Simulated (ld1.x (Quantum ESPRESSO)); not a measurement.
**BP86 PAW dataset for Au, fully relativistic all-electron reference.**

ld1.x (Quantum ESPRESSO) 7.5 was run on this input:

```
&input
   title='Au', zed=79., rel=2, dft='BP', iswitch=3,
   config='[Xe] 4f14 5d10 5f-2 6s0 6p0', rel_dist='average',
   nld=7, rlderiv=3.20, eminld=-3.0, emaxld=5.0, deld=0.02
 /
 &inputp
   pseudotype=3, lpaw=.true., tm=.true., lloc=-1, rcloc=2.30,
   nlcc=.true., new_core_ps=.true.,
   which_augfun='BESSEL', rmatch_augfun=1.05,
   file_pseudopw='Au.UPF', file_wfcaegen='ae.wfc', file_wfcncgen='nc.wfc', file_beta='beta', file_chi='chi', file_wfcusgen='us.wfc'
 /
7
6S  1  0   0.00   0.00  1.80  2.20  0.0
6S  1  0   0.00  -0.65  1.80  2.20  0.0
6P  2  1   0.00   0.00  2.55  2.95  0.0
6P  2  1   0.00   0.80  2.55  2.95  0.0
5D  3  2  10.00   0.00  1.50  1.80  0.0
5D  3  2   0.00   4.15  1.50  1.80  0.0
5F  4  3  -2.00  -0.05  1.90  2.30  0.0
 &test
   configts(1)='5d10 6s0 6p0'
 /
```

Command:

```bash
ld1.x < Au.in > Au.out
```

Resulting log (shortened: banner, matrices, multipoles, cross overlaps and the repeated all-electron block are left out):

```
Program LD1 v.7.5

     !!!!!!!!!!!!!!!!!!! WARNING !!!!!!!!!!!!!!!!!!!!!!!
     Message from routine ld1_readin:
     US requires at least two energies per channel 5F
     !!!!!!!!!!!!!!!!!!!!!!!!!!!!!!!!!!!!!!!!!!!!!!!!!!!

     !!!!!!!!!!!!!!!!!!! WARNING !!!!!!!!!!!!!!!!!!!!!!!
     Message from routine ld1_readin:
     US requires at least two energies per channel 5F
     !!!!!!!!!!!!!!!!!!!!!!!!!!!!!!!!!!!!!!!!!!!!!!!!!!!
     --------------------------- All-electron run ----------------------------

     Au
     dirac relativistic calculation

     atomic number is 79.00
     dft =BP   lsd =0 sic =0 latt =0  beta=0.20 tr2=1.0E-14
     Exchange-correlation= BP
                           (   1   1   1   1   0   0   0)
     mesh =1279 r(mesh) = 100.03820 a.u. xmin = -7.00 dx = 0.01250
     1 Ry =  13.60569312 eV, c = 137.03599908

     n l j   nl                  e(Ry)          e(Ha)          e(eV)
     Spin orbit split results
     1 0 0.5 1S 1( 2.00)     -5929.4856     -2964.7428    -80674.7618
     2 0 0.5 2S 1( 2.00)     -1045.8214      -522.9107    -14229.1248
     2 1 0.5 2P 1( 2.00)     -1002.7905      -501.3953    -13643.6600
     2 1 1.5 2P 1( 4.00)      -867.8049      -433.9024    -11807.0865
     3 0 0.5 3S 1( 2.00)      -247.2999      -123.6499     -3364.6864
     3 1 0.5 3P 1( 2.00)      -227.9762      -113.9881     -3101.7745
     3 1 1.5 3P 1( 4.00)      -198.1906       -99.0953     -2696.5208
     4 0 0.5 4S 1( 2.00)       -54.1662       -27.0831      -736.9689
     4 1 0.5 4P 1( 2.00)       -45.9287       -22.9643      -624.8914
     4 1 1.5 4P 1( 4.00)       -38.7857       -19.3929      -527.7070
     3 2 1.5 3D 1( 4.00)      -166.1551       -83.0775     -2260.6551
     3 2 2.5 3D 1( 6.00)      -159.7559       -79.8779     -2173.5896
     5 0 0.5 5S 1( 2.00)        -8.5844        -4.2922      -116.7969
     5 1 0.5 5P 1( 2.00)        -5.9177        -2.9588       -80.5139
     5 1 1.5 5P 1( 4.00)        -4.7066        -2.3533       -64.0371
     4 2 1.5 4D 1( 4.00)       -25.3230       -12.6615      -344.5366
     4 2 2.5 4D 1( 6.00)       -23.9933       -11.9966      -326.4451
     4 3 2.5 4F 1( 6.00)        -6.7364        -3.3682       -91.6532
     4 3 3.5 4F 1( 8.00)        -6.4563        -3.2281       -87.8419
     5 2 1.5 5D 1( 4.00)        -1.2073        -0.6036       -16.4257
     5 2 2.5 5D 1( 6.00)        -1.0921        -0.5460       -14.8583
     6 0 0.5 6S 1( 0.00)        -0.9820        -0.4910       -13.3602
     6 1 0.5 6P 1( 0.00)        -0.5488        -0.2744        -7.4674
     6 1 1.5 6P 1( 0.00)        -0.4704        -0.2352        -6.3995
     Averaged results
     1 0     1S 1( 2.00)     -5929.4856     -2964.7428    -80674.7618
     2 0     2S 1( 2.00)     -1045.8214      -522.9107    -14229.1248
     2 1     2P 1( 6.00)      -912.8001      -456.4000    -12419.2777
     3 0     3S 1( 2.00)      -247.2999      -123.6499     -3364.6864
     3 1     3P 1( 6.00)      -208.1192      -104.0596     -2831.6054
     4 0     4S 1( 2.00)       -54.1662       -27.0831      -736.9689
     4 1     4P 1( 6.00)       -41.1667       -20.5834      -560.1018
     3 2     3D 1(10.00)      -162.3156       -81.1578     -2208.4158
     5 0     5S 1( 2.00)        -8.5844        -4.2922      -116.7969
     5 1     5P 1( 6.00)        -5.1103        -2.5552       -69.5294
     4 2     4D 1(10.00)       -24.5252       -12.2626      -333.6817
     4 3     4F 1(14.00)        -6.5763        -3.2882       -89.4753
     5 2     5D 1(10.00)        -1.1381        -0.5691       -15.4853
     6 0     6S 1( 0.00)        -0.9820        -0.4910       -13.3602
     6 1     6P 1( 0.00)        -0.4965        -0.2483        -6.7555

     final scf error:  9.6E-15 reached in  29 iterations

     Etot =  -38099.939340 Ry,  -19049.969670 Ha, -518376.082666 eV

     Ekin =   43789.280991 Ry,   21894.640496 Ha,  595783.519244 eV
     Encl =  -95933.826213 Ry,  -47966.913106 Ha,-1305246.199566 eV
     Eh   =   14779.680972 Ry,    7389.840486 Ha,  201087.803762 eV
     Exc  =    -735.075091 Ry,    -367.537545 Ha,  -10001.206106 eV

     normalization and overlap integrals

     s(1S/1S) =  1.000000  <r> =   0.0169  <r2> =    0.0004  r(max) =   0.0104
     s(2S/2S) =  1.000000  <r> =   0.0704  <r2> =    0.0059  r(max) =   0.0604
     s(2P/2P) =  1.000000  <r> =   0.0580  <r2> =    0.0042  r(max) =   0.0447
     s(2P/2P) =  1.000000  <r> =   0.0665  <r2> =    0.0054  r(max) =   0.0520
     s(3S/3S) =  1.000000  <r> =   0.1833  <r2> =    0.0385  r(max) =   0.1704
     s(3P/3P) =  1.000000  <r> =   0.1736  <r2> =    0.0352  r(max) =   0.1581
     s(3P/3P) =  1.000000  <r> =   0.1892  <r2> =    0.0416  r(max) =   0.1726
     s(4S/4S) =  1.000000  <r> =   0.4068  <r2> =    0.1870  r(max) =   0.3841
     s(4P/4P) =  1.000000  <r> =   0.4094  <r2> =    0.1909  r(max) =   0.3793
     s(4P/4P) =  1.000000  <r> =   0.4434  <r2> =    0.2236  r(max) =   0.4140
     s(3D/3D) =  1.000000  <r> =   0.1648  <r2> =    0.0319  r(max) =   0.1361
     s(3D/3D) =  1.000000  <r> =   0.1696  <r2> =    0.0336  r(max) =   0.1395
     s(5S/5S) =  1.000000  <r> =   0.9280  <r2> =    0.9668  r(max) =   0.8441
     s(5P/5P) =  1.000000  <r> =   1.0042  <r2> =    1.1409  r(max) =   0.8986
     s(5P/5P) =  1.000000  <r> =   1.1040  <r2> =    1.3810  r(max) =   0.9807
     s(4D/4D) =  1.000000  <r> =   0.4519  <r2> =    0.2363  r(max) =   0.4038
     s(4D/4D) =  1.000000  <r> =   0.4631  <r2> =    0.2479  r(max) =   0.4140
     s(4F/4F) =  1.000000  <r> =   0.4953  <r2> =    0.2975  r(max) =   0.3746
     s(4F/4F) =  1.000000  <r> =   0.5023  <r2> =    0.3061  r(max) =   0.3793
     s(5D/5D) =  1.000000  <r> =   1.5357  <r2> =    2.8032  r(max) =   1.1979
     s(5D/5D) =  1.000000  <r> =   1.6049  <r2> =    3.0718  r(max) =   1.2282
     s(6S/6S) =  1.000000  <r> =   2.6164  <r2> =    7.7532  r(max) =   2.2379
     s(6P/6P) =  1.000000  <r> =   3.3340  <r2> =   12.7679  r(max) =   2.7678
     s(6P/6P) =  1.000000  <r> =   3.7201  <r2> =   15.8899  r(max) =   3.0589

     ------------------------ End of All-electron run ------------------------

     --------------------- Generating PAW atomic setup --------------------

      Generating local potential from pseudized AE potential:
      Matching radius rcloc =   2.3000

      Local pseudo, rcloc= 2.295 Estimated cut-off energy=     4.55 Ry

      Computing core charge for nlcc:

       r > 1.02 : true rho core
      Core charge pseudized with two Bessel functions
      Integrated core pseudo-charge :  19.54

     Fully relativistic calculation: |psi|^2

     Wfc 6S LC norm =  0.99992772 SC norm =  0.00007092 missing  0.00000136
     Speed at rcutus      0.720 a.u.,  v/c =  0.005254,  (v/c)^2 =  0.00002761

     Wfc 6P LC norm =  0.99995757 SC norm =  0.00004222 missing  0.00000021
     Speed at rcutus      0.478 a.u.,  v/c =  0.003489,  (v/c)^2 =  0.00001217

     Wfc 6P LC norm =  0.99996585 SC norm =  0.00003081 missing  0.00000334
     Speed at rcutus      0.483 a.u.,  v/c =  0.003525,  (v/c)^2 =  0.00001243

     Wfc 5D LC norm =  0.99977677 SC norm =  0.00022320 missing  0.00000003
     Speed at rcutus      0.925 a.u.,  v/c =  0.006753,  (v/c)^2 =  0.00004561

     Wfc 5D LC norm =  0.99979473 SC norm =  0.00020481 missing  0.00000045
     Speed at rcutus      0.975 a.u.,  v/c =  0.007112,  (v/c)^2 =  0.00005058
      Wfc-us  6S rcutus= 2.183  Estimated cut-off energy=     9.22 Ry
      Wfc-us  6S rcutus= 2.183  Estimated cut-off energy=     9.66 Ry
      Wfc-us  6P rcutus= 2.946  Estimated cut-off energy=     8.75 Ry
      Wfc-us  6P rcutus= 2.946  Estimated cut-off energy=     8.55 Ry
      Wfc-us  6P rcutus= 2.946  Estimated cut-off energy=    12.69 Ry
      Wfc-us  6P rcutus= 2.946  Estimated cut-off energy=    11.27 Ry
      Wfc-us  5D rcutus= 1.787  Estimated cut-off energy=    36.38 Ry
      Wfc-us  5D rcutus= 1.787  Estimated cut-off energy=    36.21 Ry
      Wfc-us  5D rcutus= 1.787  Estimated cut-off energy=    67.17 Ry
      Wfc-us  5D rcutus= 1.787  Estimated cut-off energy=    66.50 Ry
      Wfc-us  5F rcutus= 2.295  Estimated cut-off energy=    26.97 Ry
      Wfc-us  5F rcutus= 2.295  Estimated cut-off energy=    26.96 Ry

     Required augmentation: BESSEL   radius:    1.050000
     Suggested rho cutoff for augmentation: 138.34 Ry

     Estimated PAW energy = -785.054229 Ryd

     ------------------- End of pseudopotential generation -------------------

     Computing logarithmic derivative in   3.19575
     Computing logarithmic derivative in   3.19575
     Computing the partial wave expansion
     R is outside the sphere for l=    0 j= 0.50
     R is outside the sphere for l=    0 j= 0.50
     R is outside the sphere for l=    1 j= 0.50
     R is outside the sphere for l=    1 j= 0.50
     R is outside the sphere for l=    1 j= 1.50
     R is outside the sphere for l=    1 j= 1.50
     R is outside the sphere for l=    2 j= 1.50
     R is outside the sphere for l=    2 j= 1.50
     R is outside the sphere for l=    2 j= 2.50
     R is outside the sphere for l=    2 j= 2.50
     R is outside the sphere for l=    3 j= 2.50
     R is outside the sphere for l=    3 j= 3.50

     ---------------------- Testing the pseudopotential ----------------------

     Au
     dirac relativistic calculation

     atomic number is 79.00   valence charge is 11.00
     dft = SLA  PZ   B88  P86   lsd =0 sic =0 latt =0  beta=0.20 tr2=1.0E-14
     mesh =1279 r(mesh) = 100.03820 xmin = -7.00 dx = 0.01250

     n l  j  nl             e AE (Ry)       e PS (Ry)    De AE-PS (Ry)
     3 2 1.5 5D   1( 4.00)       -1.20727       -1.20727        0.00000
     3 2 2.5 5D   1( 6.00)       -1.09206       -1.09207        0.00000
     1 0 0.5 6S   1( 0.00)       -0.98195       -0.98196        0.00000
     2 1 0.5 6P   1( 0.00)       -0.54884       -0.54884        0.00000
     2 1 1.5 6P   1( 0.00)       -0.47036       -0.47036        0.00000

     eps = 9.8E-16  iter =  4

     Etot =  -38099.939340 Ry,  -19049.969670 Ha, -518376.082666 eV
     Etotps =  -785.054239 Ry,    -392.527119 Ha,  -10681.207060 eV

     Ekin =     162.282288 Ry,      81.141144 Ha,    2207.963011 eV
     Encl =    -269.927072 Ry,    -134.963536 Ha,   -3672.544901 eV
     Ehrt =      57.665629 Ry,      28.832815 Ha,     784.580854 eV
     Ecxc =    -735.075085 Ry,    -367.537542 Ha,  -10001.206024 eV
     (Ecc =     -46.111790 Ry,     -23.055895 Ha,    -627.382859 eV)

     ---------------------- End of pseudopotential test ----------------------
```

Generation and configuration tests took about 3.7 s on one core of a shared server CPU.
